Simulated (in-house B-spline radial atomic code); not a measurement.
Ionisation energies along the 37-electron series, configuration [Kr] 4d1, as differences of self-consistent energies. NIST's values go from ground level to ground level; the uncertainty of those that are theory runs from under 0.1 % in few-electron ions to several per cent in heavy many-electron ones. Computed with a B-spline radial code for spherical atoms: non-relativistic Hartree-Fock, average of the configuration, point nuclei.

This level leaves out relativity, spin-orbit splitting included, which matters for heavy ions.

```
  ion  configuration after  ionisation energy (eV)  IE/(q+1)² (eV)  -ε less Coulomb ΔSCF (eV)  tabulated value (eV)    tabulated kind  computed minus tabulated (eV)
Hg43+    [Ar] 3d10 4s2 4p6                  2092.0          1.0806                    0.83196                  2113  tabulated theory                          -21.0
Tl44+    [Ar] 3d10 4s2 4p6                       ?               ?                          ?                     ?  tabulated theory                              ?
Pb45+    [Ar] 3d10 4s2 4p6                  2267.6          1.0716                    0.83862                  2292  tabulated theory                          -24.4
Bi46+    [Ar] 3d10 4s2 4p6                  2358.0          1.0674                    0.84181                  2385  tabulated theory                          -27.0
Po47+    [Ar] 3d10 4s2 4p6                       ?               ?                          ?                     ?  tabulated theory                              ?
At48+    [Ar] 3d10 4s2 4p6                       ?               ?                          ?                     ?  tabulated theory                              ?
Rn49+    [Ar] 3d10 4s2 4p6                  2639.4          1.0557                    0.85085                  2674  tabulated theory                          -34.6
Fr50+    [Ar] 3d10 4s2 4p6                  2736.6          1.0521                     0.8537                  2774  tabulated theory                          -37.4
Ra51+    [Ar] 3d10 4s2 4p6                  2835.5          1.0486                    0.85647                  2876  tabulated theory                          -40.5
Ac52+    [Ar] 3d10 4s2 4p6                  2936.1          1.0452                    0.85917                  2980  tabulated theory                          -43.9
```

Question: Fill in the row of Tl44+.

Answer: ionisation energy (eV): 2178.9; IE/(q+1)² (eV): 1.076; -ε less Coulomb ΔSCF (eV): 0.83534; tabulated value (eV): 2202; computed minus tabulated (eV): -23.1.

Question: Fill in the row of Po47+.

Answer: ionisation energy (eV): 2450.1; IE/(q+1)² (eV): 1.0634; -ε less Coulomb ΔSCF (eV): 0.84491; tabulated value (eV): 2480; computed minus tabulated (eV): -29.9.

Question: Fill in the row of At48+.

Answer: ionisation energy (eV): 2543.9; IE/(q+1)² (eV): 1.0595; -ε less Coulomb ΔSCF (eV): 0.84792; tabulated value (eV): 2576; computed minus tabulated (eV): -32.1.

Timing: 20 timed runs behind this took 0.04 to 0.13 s of wall time each (median 0.06 s), on one thread (processor not recorded).
